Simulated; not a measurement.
Q: Coulomb parameter of the 4f shell of the gadolinium ion Gd+ in the model configuration [Xe] 4f7 5d1 6s1, as a second difference U = [E(n + 0.5) + E(n - 0.5) - 2 E(n)] / (0.5)^2 with all orbitals relaxed. "Bare": the charge of the atom changes with n. "Screened": the 5d shell takes up the change at fixed total charge, which measures U(4f,4f) + U(5d,5d) - 2 U(4f,5d). Method: scalar-relativistic Kohn-Sham, SCAN, spin-unpolarised, spherical densities, finite nucleus; meta-GGA in the generalised Kohn-Sham scheme; Fermi nuclear charge, rms radius 5.1569 fm; computed with a radial shooting solver on a logarithmic mesh with Libxc functionals. Estimate both.

A: U(bare) = 15.434 eV, U(screened by 5d) = 4.957 eV, against the Slater integral F0(4f,4f) = 29.450 eV with frozen orbitals.

Run times: 5 timed runs behind this took 0.13 to 0.15 s of wall time each (median 0.14 s), on one thread (processor not recorded).
